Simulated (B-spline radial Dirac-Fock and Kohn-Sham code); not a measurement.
The free radium atom: differential elastic cross section for electrons at 4.3 keV

Level of theory: relativistic (Dirac) partial waves in the static field of the Dirac-Fock atom with Furness-McCarthy exchange, without polarisation or absorption potentials; a radial atomic solver.

| θ (°) | dσ/dΩ (Å²/sr) | Sherman function |
| --- | --- | --- |
| 5 | 14.7 | 0.000 |
| 10 | 2.10 | 0.000 |
| 15 | 0.634 | -0.004 |
| 20 | 0.284 | -0.008 |
| 25 | 0.153 | -0.006 |
| 30 | 0.0918 | 0.007 |
| 35 | 0.0604 | 0.029 |
| 40 | 0.0422 | 0.048 |
| 45 | 0.0306 | 0.053 |
| 50 | 0.0228 | 0.034 |
| 55 | 0.0176 | -0.012 |
| 60 | 0.0142 | -0.073 |
| 65 | 0.0122 | -0.127 |
| 70 | 0.0111 | -0.150 |
| 75 | 0.0105 | -0.132 |
| 80 | 0.0102 | -0.080 |
| 85 | 0.00983 | -0.008 |
| 90 | 0.00932 | 0.070 |
| 95 | 0.00850 | 0.149 |
| 100 | 0.00737 | 0.225 |
| 105 | 0.00601 | 0.294 |
| 110 | 0.00461 | 0.343 |
| 115 | 0.00342 | 0.331 |
| 120 | 0.00273 | 0.178 |
| 125 | 0.00281 | -0.101 |
| 130 | 0.00389 | -0.278 |
| 135 | 0.00610 | -0.298 |
| 140 | 0.00945 | -0.257 |
| 145 | 0.0138 | -0.207 |
| 150 | 0.0189 | -0.162 |
| 155 | 0.0243 | -0.124 |
| 160 | 0.0297 | -0.092 |
| 165 | 0.0345 | -0.065 |
| 170 | 0.0383 | -0.042 |
| 175 | 0.0407 | -0.020 |

The total elastic cross section is 2.07 Å², the first transport cross section 0.161 Å² and the second, weighted with (3/2) sin²θ, 0.190 Å². The mean deflection is ⟨1 − cos θ⟩ = 0.0779, and 2.9 % of the collisions scatter beyond 90°.

On this grid of angles the cross section has a minimum near 120°.

Phase shifts modulo π (rad) for κ = −1 to −5: -0.445, 0.721, -0.891, 0.911, -0.091.

Values without a named source are computed, but for edge energies of neutral atoms, which are taken from tables.
